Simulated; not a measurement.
Compare A (`[BH2][Zn][CH2]C`) with its isomer B (`B[CH2][Zn][CH3]`).

Program: an electronic-structure code. Geometries: PBE0-D4/def2-TZVP. ΔE: electronic, gas phase. CCSD(T)/CBS is the MP2 limit (def2-TZVPP, def2-QZVPP) plus CCSD(T) − MP2 in def2-TZVPP, frozen cores. DFT in def2-TZVPP. B3LYP here is the variant with VWN-RPA as its local correlation; programs differ in this. Scalar relativity is left out up to krypton. Each species was taken in one conformer, which may not be the lowest.

A:

```xyz
11

B     1.277    2.726    0.368
Zn    0.290    0.983   -0.185
C    -0.644   -0.665   -0.705
C    -0.555   -1.816    0.299
H     1.036    3.316    1.386
H     2.136    3.229   -0.303
H    -1.696   -0.413   -0.888
H    -0.251   -0.988   -1.677
H     0.479   -2.124    0.477
H    -0.976   -1.544    1.271
H    -1.096   -2.705   -0.043
```

B:

```xyz
11

B     0.532   -1.926    0.557
C    -0.509   -1.075    1.214
Zn   -0.192    0.445   -0.052
C    -0.003    2.000   -1.194
H     1.686   -1.855    0.889
H     0.256   -2.620   -0.386
H    -1.570   -1.285    1.060
H    -0.310   -0.612    2.184
H    -0.392    1.792   -2.194
H     1.049    2.279   -1.290
H    -0.547    2.855   -0.788
```

(1) Which is lower in electronic energy at CCSD(T)/CBS, and by how much? (An estimate is asked.)

(2) Give E(B) − E(A) in kcal/mol with MP2/def2-TZVPP, PBE-D4, r2SCAN-D4, CCSD/def2-TZVPP, B3LYP-D4, B2PLYP, ωB97M-V. (Best estimate.)

Largest T1 diagnostic: 0.013.

Answers

(1) Computed: B, by 31.3 kcal/mol.

(2) The calculation gave: MP2/def2-TZVPP -33.7, PBE-D4 -31.7, r2SCAN-D4 -32.8, CCSD/def2-TZVPP -30.5, B3LYP-D4 -30.8, B2PLYP -31.6, ωB97M-V -31.4. None reverses the order clearly.

In def2-TZVPP, CCSD(T) changes the Hartree–Fock value by −3.9 kcal/mol (the triples alone add −1.0 kcal/mol) and MP2 by −6.2 kcal/mol.

Wall times of runs on species here (11 atoms): PBE-D4/def2-TZVPP single point (2 runs), 2.4 to 2.5 s each; PBE0-D4/def2-TZVPP single point (2 runs), 2.3 to 2.9 s each; r2SCAN-D4/def2-TZVPP single point (2 runs), 4 to 4.6 s each; B3LYP-D4/def2-TZVPP single point (2 runs), 4.6 to 5.5 s each; wB97M-V/def2-TZVPP single point (2 runs), 9 to 11 s each; PBE0-D4/def2-TZVP relaxation (2 runs), 17 to 50 s each. They ran on 4 threads of Arm Neoverse V2 or Intel Xeon Platinum 8488C. The hosts were shared, and the program was a development build.
